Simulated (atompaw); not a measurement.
# radium: PAW (atompaw) pseudisation with PBEsol, scalar-relativistic reference atom.

atompaw 4.2.0.5 input, output lines left out:

```
Ra 88
GGA-PBESOL scalarrelativistic loggrid 2001 logderivrange -5 5 251
7 7 6 4 0 0
7 1 0
6 2 0
0 0 0
c
c
c
c
c
v
v
c
c
c
c
v
v
c
c
c
v
c
2
3.00 2.70 2.35 2.65
n
n
y
0.25
n
custom rrkj gramschmidtortho gaussian
bessel
2.30
3.00
2.90
3.00
3.00
1.10
```

All-electron outer shells of the reference configuration (PBEsol, scalar-relativistic, ld1.x):

| shell | level (eV) | outermost node (bohr) | outermost maximum (bohr) |
| --- | --- | --- | --- |
| 5p | -159.56 | 0.43 | 0.77 |
| 5d | -69.18 | 0.46 | 0.88 |
| 6s | -35.03 | 0.86 | 1.51 |
| 6p | -16.60 | 0.98 | 1.84 |
| 7s | -3.31 | 2.00 | 4.10 |
| 6d | -1.33 | 1.22 | 3.03 |
| 7p | -0.99 | 2.56 | 5.67 |

Problem. Is a potential produced?

Solution. No. atompaw 4.2.0.5 stopped with "atompaw: The overlap operator has at least one negative eigenvalue!": the overlap operator built from these waves and projectors is not positive definite.

The atompaw run behind this lasted 7.1 s of wall time on one thread (processor not recorded).
